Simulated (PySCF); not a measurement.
PySCF input for CH6AlClO2Si, SMILES [OH][Al]([OH])[CH2][SiH2]Cl, PBE/def2-TZVP. Geometry: PBE-D3(BJ)/def2-SVP. The structure was generated by enumeration; whether it is a known compound was not checked. The values are those of a single conformer.

```python
import numpy as np
from pyscf import gto, scf, dft, lo
from pyscf.data import radii
from pyscf.prop.polarizability import rks as pol

mol = gto.M(
    atom='''
    Si    1.23198290    0.56933152    0.00000000
    Cl    3.18402570   -0.19117277   -0.00000000
    C    -0.03807991   -0.79698338    0.00000000
    Al   -1.87919452   -0.16261031   -0.00000000
    O    -2.62851040    0.08644855    1.52419043
    O    -2.62851040    0.08644855   -1.52419043
    H     1.09103478    1.42922497   -1.22444930
    H     1.09103478    1.42922497    1.22444930
    H     0.11330015   -1.42726257    0.90226668
    H     0.11330015   -1.42726258   -0.90226667
    H    -3.53534636    0.39401430    1.66980353
    H    -3.53534636    0.39401429   -1.66980353
    ''',
    basis='def2-TZVP',
    charge=0,
    spin=0,
    symmetry=True,
    max_memory=1600,
    verbose=4,
)
mf = dft.RKS(mol, xc='pbe').density_fit(auxbasis='def2-universal-jkfit')
mf.grids.level = 3
mf.conv_tol = 1e-10
mf.max_cycle = 100
mf.kernel()
mf.analyze()

dm = mf.make_rdm1()
dma, dmb = (dm[0], dm[1]) if dm.ndim == 3 else (dm / 2, dm / 2)
S, Zs, sl = mol.intor('int1e_ovlp'), mol.atom_charges(), mol.aoslice_by_atom()[:, 2:]
def atom_sum(d, blocks=sl):
    return np.array([d[p0:p1].sum() for p0, p1 in blocks])
pop = {'Mulliken': (atom_sum(np.diag(dma @ S)), atom_sum(np.diag(dmb @ S)))}
for name, c in (('lowdin', lo.orth_ao(mol, 'lowdin', pre_orth_ao=None)), ('meta_lowdin', lo.orth_ao(mol, 'meta_lowdin'))):
    c = S @ c
    pop[name] = (atom_sum(np.diag(c.T @ dma @ c)), atom_sum(np.diag(c.T @ dmb @ c)))
orbo = mf.mo_coeff[:, mf.mo_occ > 0]
c = S @ lo.vec_lowdin(lo.iao.iao(mol, orbo), S)
ref = lo.iao.reference_mol(mol).aoslice_by_atom()[:, 2:]
pop['IAO'] = (atom_sum(np.diag(c.T @ dma @ c), ref), atom_sum(np.diag(c.T @ dmb @ c), ref))
for name, (a, b) in pop.items():
    print(name, 'charges', (Zs - a - b).round(4), 'spin', (a - b).round(4))
PS, RS = (dma + dmb) @ S, (dma - dmb) @ S
mayer = np.array([[(PS[a:b, c:d] * PS[c:d, a:b].T + RS[a:b, c:d] * RS[c:d, a:b].T).sum() for c, d in sl] for a, b in sl])
c = S @ lo.orth_ao(mol, 'lowdin', pre_orth_ao=None)
wa, wb = c.T @ dma @ c, c.T @ dmb @ c
wiberg = np.array([[2 * (wa[a:b, e:f]**2 + wb[a:b, e:f]**2).sum() for e, f in sl] for a, b in sl])
for i in range(mol.natm):
    for j in range(i):
        if max(mayer[i, j], wiberg[i, j]) > 0.1:
            print(f'bond order {mol.atom_symbol(j)}{j + 1}-{mol.atom_symbol(i)}{i + 1}: Mayer {mayer[i, j]:.3f}, Wiberg (Lowdin) {wiberg[i, j]:.3f}')
# multipoles about the centre of nuclear charge
Zn = np.array([gto.charge(mol.atom_pure_symbol(i)) for i in range(mol.natm)])
O = Zn @ mol.atom_coords() / Zn.sum()
R = mol.atom_coords() - O
with mol.with_common_orig(O):
    r, rr = mol.intor('int1e_r'), mol.intor('int1e_rr').reshape(3, 3, mol.nao, mol.nao)
dip = (Zs @ R - np.einsum('xij,ij->x', r, dma + dmb)) * 2.541746473
q2 = np.einsum('a,ax,ay->xy', Zs, R, R) - np.einsum('xyij,ij->xy', rr, dma + dmb)
quad = (1.5 * q2 - 0.5 * np.trace(q2) * np.eye(3)) * 1.3450342
print('dipole / D', dip.round(4), 'traceless quadrupole (Buckingham) / D A', quad.round(4))
# charges fitted to the electrostatic potential on shells of 1.4 to 2.0 van der Waals radii
rv = radii.VDW[Zn]
leb = dft.LebedevGrid.MakeAngularGrid(50)[:, :3]
pts = np.vstack([p for s in (1.4, 1.6, 1.8, 2.0) for i in range(mol.natm) for p in [mol.atom_coord(i) + s * rv[i] * leb]
                 for p in [p[(np.linalg.norm(p[:, None] - mol.atom_coords(), axis=2) >= s * rv - 1e-6).all(1)]]])
A = 1 / np.linalg.norm(pts[:, None] - mol.atom_coords(), axis=2)
V = A @ Zs - np.hstack([np.einsum('gij,ij->g', mol.intor('int1e_grids', grids=p), dma + dmb) for p in np.array_split(pts, 40)])
n = mol.natm
esp = np.linalg.solve(np.block([[A.T @ A, np.ones((n, 1))], [np.ones((1, n)), np.zeros((1, 1))]]), np.r_[A.T @ V, mol.charge])[:n]
print('ESP charges', esp.round(4))
p = pol.Polarizability(mf)
p.max_cycle_cphf = 60
try:
    alpha = p.polarizability()
except RuntimeError as err:
    print('polarisability failed:', err)
```

Program output:

```
PySCF version 2.14.0

[INPUT] verbose = 4
[INPUT] num. atoms = 12
[INPUT] num. electrons = 72
[INPUT] charge = 0
[INPUT] spin (= nelec alpha-beta = 2S) = 0
[INPUT] symmetry True subgroup None
[INPUT] Mole.unit = angstrom
[INPUT] Symbol           X                Y                Z      unit          X                Y                Z       unit  Magmom
[INPUT]  1 Si     1.231982900000   0.569331520000   0.000000000000 AA    2.328110271147   1.075880646882   0.000000000000 Bohr   0.0
[INPUT]  2 Cl     3.184025700000  -0.191172770000   0.000000000000 AA    6.016936546577  -0.361264177774   0.000000000000 Bohr   0.0
[INPUT]  3 C     -0.038079910000  -0.796983380000   0.000000000000 AA   -0.071960600748  -1.506080314030   0.000000000000 Bohr   0.0
[INPUT]  4 Al    -1.879194520000  -0.162610310000   0.000000000000 AA   -3.551162977584  -0.307288950931   0.000000000000 Bohr   0.0
[INPUT]  5 O     -2.628510400000   0.086448550000   1.524190430000 AA   -4.967164771571   0.163364083366   2.880302474383 Bohr   0.0
[INPUT]  6 O     -2.628510400000   0.086448550000  -1.524190430000 AA   -4.967164771571   0.163364083366  -2.880302474383 Bohr   0.0
[INPUT]  7 H      1.091034780000   1.429224970000  -1.224449300000 AA    2.061756926575   2.700843763690  -2.313873830415 Bohr   0.0
[INPUT]  8 H      1.091034780000   1.429224970000   1.224449300000 AA    2.061756926575   2.700843763690   2.313873830415 Bohr   0.0
[INPUT]  9 H      0.113300150000  -1.427262570000   0.902266680000 AA    0.214106253372  -2.697135365143   1.705036916521 Bohr   0.0
[INPUT] 10 H      0.113300150000  -1.427262580000  -0.902266670000 AA    0.214106253372  -2.697135384040  -1.705036897623 Bohr   0.0
[INPUT] 11 H     -3.535346360000   0.394014300000   1.669803530000 AA   -6.680836375878   0.744579116162   3.155471353532 Bohr   0.0
[INPUT] 12 H     -3.535346360000   0.394014290000  -1.669803530000 AA   -6.680836375878   0.744579097265  -3.155471353532 Bohr   0.0

nuclear repulsion = 398.090389006453
point group symmetry = Cs
symmetry origin: [5.24924154e-10 1.57477176e-09 2.62461960e-10]
symmetry axis x: [ 1.00000000e+00 -8.87637471e-10  3.43244249e-12]
symmetry axis y: [-8.87637471e-10 -1.00000000e+00  3.88464898e-10]
symmetry axis z: [-3.43244215e-12  3.88464899e-10  1.00000000e+00]
num. orbitals of irrep A' = 145
num. orbitals of irrep A" = 95
number of shells = 96
number of NR pGTOs = 375
number of NR cGTOs = 240
basis = def2-TZVP
ecp = {}


[settings echo left out]
init E= -1184.00037040294
HOMO (A") = -0.324982096459653  LUMO (A') = -0.0930270002904314  gap/eV = 6.31182
cycle= 1 E= -1183.53260822127  delta_E= 0.468  |g|= 1.39  |ddm|= 2.81
HOMO (A") = -0.052583623730876  LUMO (A') = -0.00386760138130118  gap/eV = 1.32563
cycle= 2 E= -1181.93795938493  delta_E= 1.59  |g|=    3  |ddm|= 2.73
HOMO (A') = -0.241420098095339  LUMO (A') = -0.0557653967510876  gap/eV = 5.05192
cycle= 3 E= -1183.8703556841  delta_E= -1.93  |g|= 0.321  |ddm|= 2.19
HOMO (A") = -0.272166091242886  LUMO (A') = -0.055805424916579  gap/eV = 5.88747
cycle= 4 E= -1183.88295204144  delta_E= -0.0126  |g|= 0.217  |ddm|= 0.353
HOMO (A') = -0.264814234742434  LUMO (A') = -0.0506121998174697  gap/eV = 5.82873
cycle= 5 E= -1183.89442853576  delta_E= -0.0115  |g|= 0.0408  |ddm|= 0.161
HOMO (A') = -0.262433044183382  LUMO (A') = -0.0509368849105489  gap/eV = 5.75510
cycle= 6 E= -1183.89482241467  delta_E= -0.000394  |g|= 0.0139  |ddm|= 0.0461
HOMO (A') = -0.262874442657323  LUMO (A') = -0.0508130278749121  gap/eV = 5.77049
cycle= 7 E= -1183.89486126669  delta_E= -3.89e-05  |g|= 0.00405  |ddm|= 0.0134
HOMO (A') = -0.262783309463695  LUMO (A') = -0.0510502891270645  gap/eV = 5.76155
cycle= 8 E= -1183.8948652019  delta_E= -3.94e-06  |g|= 0.00146  |ddm|= 0.00434
HOMO (A') = -0.262735898556991  LUMO (A') = -0.0510155186335432  gap/eV = 5.76120
cycle= 9 E= -1183.89486578017  delta_E= -5.78e-07  |g|= 0.000246  |ddm|= 0.00122
HOMO (A') = -0.262773721061062  LUMO (A') = -0.0510062941720144  gap/eV = 5.76249
cycle= 10 E= -1183.89486579461  delta_E= -1.44e-08  |g|= 0.000108  |ddm|= 0.000407
HOMO (A') = -0.26276823760836  LUMO (A') = -0.0510133015068079  gap/eV = 5.76215
cycle= 11 E= -1183.894865798  delta_E= -3.39e-09  |g|= 2.77e-05  |ddm|= 0.000132
HOMO (A') = -0.262765617804005  LUMO (A') = -0.0510128821040961  gap/eV = 5.76209
cycle= 12 E= -1183.89486579821  delta_E= -2.09e-10  |g|= 4.83e-06  |ddm|= 2.55e-05
HOMO (A') = -0.262765327428128  LUMO (A') = -0.0510126645714862  gap/eV = 5.76208
cycle= 13 E= -1183.89486579821  delta_E= -5e-12  |g|= 2.57e-06  |ddm|= 5.21e-06
HOMO (A') = -0.262765754577075  LUMO (A') = -0.0510128718052027  gap/eV = 5.76209
Extra cycle  E= -1183.89486579821  delta_E= 7.73e-12  |g|= 4.27e-06  |ddm|= 4.89e-06
converged SCF energy = -1183.89486579821
**** SCF Summaries ****
Total Energy =                       -1183.894865798205956
Nuclear Repulsion Energy =             398.090389006452938
One-electron Energy =                -2430.967306352684773
[...]
pop of  2 C 2s            1.11853
pop of  2 C 3s            0.00090
pop of  2 C 4s            0.00346
pop of  2 C 5s            0.00034
pop of  2 C 2px           1.28594
pop of  2 C 2py           1.18935
pop of  2 C 2pz           1.12855
pop of  2 C 3px           0.00166
pop of  2 C 3py           0.00179
pop of  2 C 3pz           0.00126
pop of  2 C 4px           0.00120
pop of  2 C 4py           0.00045
pop of  2 C 4pz           0.00048
pop of  2 C 3dxy          0.00071
pop of  2 C 3dyz          0.00055
pop of  2 C 3dz^2         0.00104
pop of  2 C 3dxz          0.00021
pop of  2 C 3dx2-y2       0.00043
pop of  2 C 4dxy          0.00023
pop of  2 C 4dyz          0.00055
pop of  2 C 4dz^2         0.00018
pop of  2 C 4dxz          0.00019
pop of  2 C 4dx2-y2       0.00048
pop of  2 C 4f-3          0.00034
pop of  2 C 4f-2          0.00003
pop of  2 C 4f-1          0.00115
pop of  2 C 4f+0          0.00002
pop of  2 C 4f+1          0.00012
pop of  2 C 4f+2          0.00007
pop of  2 C 4f+3          0.00032
pop of  3 Al 1s           1.99996
pop of  3 Al 2s           1.99929
pop of  3 Al 3s           0.68158
pop of  3 Al 4s           0.00437
pop of  3 Al 5s           0.00025
pop of  3 Al 2px          1.99974
pop of  3 Al 2py          1.99968
pop of  3 Al 2pz          1.99975
pop of  3 Al 3px          0.46467
pop of  3 Al 3py          0.34025
pop of  3 Al 3pz          0.35943
pop of  3 Al 4px          0.00560
pop of  3 Al 4py          0.00226
pop of  3 Al 4pz          0.00910
pop of  3 Al 5px          0.00021
pop of  3 Al 5py          0.00022
pop of  3 Al 5pz          0.00026
pop of  3 Al 6px          0.00033
pop of  3 Al 6py          0.00013
pop of  3 Al 6pz          0.00080
pop of  3 Al 3dxy         0.00475
pop of  3 Al 3dyz         0.01462
pop of  3 Al 3dz^2        0.00918
pop of  3 Al 3dxz         0.00736
pop of  3 Al 3dx2-y2      0.00508
pop of  3 Al 4dxy         0.00059
pop of  3 Al 4dyz         0.00062
pop of  3 Al 4dz^2        0.00129
pop of  3 Al 4dxz         0.00263
pop of  3 Al 4dx2-y2      0.00022
pop of  3 Al 4f-3         0.00082
pop of  3 Al 4f-2         0.00043
pop of  3 Al 4f-1         0.00028
pop of  3 Al 4f+0         0.00107
pop of  3 Al 4f+1         0.00062
pop of  3 Al 4f+2         0.00038
pop of  3 Al 4f+3         0.00066
pop of  4 O 1s            1.99993
pop of  4 O 2s            1.63794
pop of  4 O 3s            0.00261
pop of  4 O 4s            0.00070
pop of  4 O 5s            0.00009
pop of  4 O 2px           1.50511
pop of  4 O 2py           1.79875
pop of  4 O 2pz           1.77980
pop of  4 O 3px           0.00316
pop of  4 O 3py           0.00537
pop of  4 O 3pz           0.00501
pop of  4 O 4px           0.00026
pop of  4 O 4py           0.00013
pop of  4 O 4pz           0.00089
pop of  4 O 3dxy          0.00115
pop of  4 O 3dyz          0.00125
pop of  4 O 3dz^2         0.00265
pop of  4 O 3dxz          0.00154
pop of  4 O 3dx2-y2       0.00173
pop of  4 O 4dxy          0.00006
pop of  4 O 4dyz          0.00020
pop of  4 O 4dz^2         0.00032
pop of  4 O 4dxz          0.00027
pop of  4 O 4dx2-y2       0.00009
pop of  4 O 4f-3          0.00027
pop of  4 O 4f-2          0.00010
pop of  4 O 4f-1          0.00004
pop of  4 O 4f+0          0.00007
pop of  4 O 4f+1          0.00024
pop of  4 O 4f+2          0.00013
pop of  4 O 4f+3          0.00018
pop of  5 O 1s            1.99993
pop of  5 O 2s            1.63794
pop of  5 O 3s            0.00261
pop of  5 O 4s            0.00070
pop of  5 O 5s            0.00009
pop of  5 O 2px           1.50511
pop of  5 O 2py           1.79875
pop of  5 O 2pz           1.77980
pop of  5 O 3px           0.00316
pop of  5 O 3py           0.00537
pop of  5 O 3pz           0.00501
pop of  5 O 4px           0.00026
pop of  5 O 4py           0.00013
pop of  5 O 4pz           0.00089
pop of  5 O 3dxy          0.00115
pop of  5 O 3dyz          0.00125
pop of  5 O 3dz^2         0.00265
pop of  5 O 3dxz          0.00154
pop of  5 O 3dx2-y2       0.00173
pop of  5 O 4dxy          0.00006
pop of  5 O 4dyz          0.00020
pop of  5 O 4dz^2         0.00032
pop of  5 O 4dxz          0.00027
pop of  5 O 4dx2-y2       0.00009
pop of  5 O 4f-3          0.00027
pop of  5 O 4f-2          0.00010
pop of  5 O 4f-1          0.00004
pop of  5 O 4f+0          0.00007
pop of  5 O 4f+1          0.00024
pop of  5 O 4f+2          0.00013
pop of  5 O 4f+3          0.00018
pop of  6 H 1s            1.07996
pop of  6 H 2s            0.00334
pop of  6 H 3s            0.00092
pop of  6 H 2px           0.00019
pop of  6 H 2py           0.00106
pop of  6 H 2pz           0.00250
pop of  7 H 1s            1.07996
pop of  7 H 2s            0.00334
pop of  7 H 3s            0.00092
pop of  7 H 2px           0.00019
pop of  7 H 2py           0.00106
pop of  7 H 2pz           0.00250
pop of  8 H 1s            0.83818
pop of  8 H 2s            0.00367
pop of  8 H 3s            0.00233
pop of  8 H 2px           0.00024
pop of  8 H 2py           0.00022
pop of  8 H 2pz           0.00030
pop of  9 H 1s            0.83818
pop of  9 H 2s            0.00367
pop of  9 H 3s            0.00233
pop of  9 H 2px           0.00024
pop of  9 H 2py           0.00022
pop of  9 H 2pz           0.00030
pop of  10 H 1s           0.64108
pop of  10 H 2s           0.00553
pop of  10 H 3s           0.00583
pop of  10 H 2px          0.00078
pop of  10 H 2py          0.00148
pop of  10 H 2pz          0.00145
pop of  11 H 1s           0.64108
pop of  11 H 2s           0.00553
pop of  11 H 3s           0.00583
pop of  11 H 2px          0.00078
pop of  11 H 2py          0.00148
pop of  11 H 2pz          0.00145
 [note: PySCF takes these on meta-Lowdin orbitals]
 ** Mulliken atomic charges  **
charge of    0Si =      0.63903
charge of    1Cl =     -0.30186
charge of    2C =     -0.74040
charge of    3Al =      1.08152
charge of    4O =     -0.75006
charge of    5O =     -0.75006
charge of    6H =     -0.08797
charge of    7H =     -0.08797
charge of    8H =      0.15505
charge of    9H =      0.15505
charge of   10H =      0.34384
charge of   11H =      0.34384
Dipole moment(X, Y, Z, Debye): -3.82366,  0.19802,  0.00000
Mulliken charges [ 0.257  -0.2463 -0.4238  0.5432 -0.4989 -0.4989 -0.0175 -0.0175  0.1469
  0.1469  0.3044  0.3044] spin [0. 0. 0. 0. 0. 0. 0. 0. 0. 0. 0. 0.]
lowdin charges [-0.0532  0.1791 -0.4803 -0.0816 -0.1132 -0.1132 -0.0247 -0.0247  0.1754
  0.1754  0.1804  0.1804] spin [0. 0. 0. 0. 0. 0. 0. 0. 0. 0. 0. 0.]
meta_lowdin charges [ 0.639  -0.3019 -0.7404  1.0815 -0.7501 -0.7501 -0.088  -0.088   0.155
  0.155   0.3438  0.3438] spin [0. 0. 0. 0. 0. 0. 0. 0. 0. 0. 0. 0.]
IAO charges [ 0.7712 -0.3213 -0.9251  1.2133 -0.7944 -0.7944 -0.1164 -0.1164  0.1822
  0.1822  0.3595  0.3595] spin [0. 0. 0. 0. 0. 0. 0. 0. 0. 0. 0. 0.]
bond order Si1-Cl2: Mayer 1.141, Wiberg (Lowdin) 1.787
bond order Si1-C3: Mayer 1.052, Wiberg (Lowdin) 1.270
bond order Si1-Al4: Mayer 0.097, Wiberg (Lowdin) 0.233
bond order C3-Al4: Mayer 0.953, Wiberg (Lowdin) 1.083
bond order Al4-O5: Mayer 1.242, Wiberg (Lowdin) 1.701
bond order Al4-O6: Mayer 1.242, Wiberg (Lowdin) 1.701
bond order Si1-H7: Mayer 0.927, Wiberg (Lowdin) 0.923
bond order Si1-H8: Mayer 0.927, Wiberg (Lowdin) 0.923
bond order C3-H9: Mayer 0.900, Wiberg (Lowdin) 0.808
bond order Al4-H9: Mayer 0.025, Wiberg (Lowdin) 0.111
bond order C3-H10: Mayer 0.900, Wiberg (Lowdin) 0.808
bond order Al4-H10: Mayer 0.025, Wiberg (Lowdin) 0.111
bond order Al4-H11: Mayer 0.030, Wiberg (Lowdin) 0.108
bond order O5-H11: Mayer 0.887, Wiberg (Lowdin) 1.020
bond order Al4-H12: Mayer 0.030, Wiberg (Lowdin) 0.108
bond order O6-H12: Mayer 0.887, Wiberg (Lowdin) 1.020
dipole / D [-3.8237  0.198   0.    ] traceless quadrupole (Buckingham) / D A [[ 8.1713 -3.6092 -0.    ]
 [-3.6092  0.8373  0.    ]
 [-0.      0.     -9.0087]]
ESP charges [ 0.1706 -0.167  -0.3074  0.8505 -0.7496 -0.7496 -0.0261 -0.0261  0.106
  0.106   0.3963  0.3963]
Isotropic polarizability 83.4916743428
Polarizability anisotropy 34.5681578856
```

Self-consistency was reached.
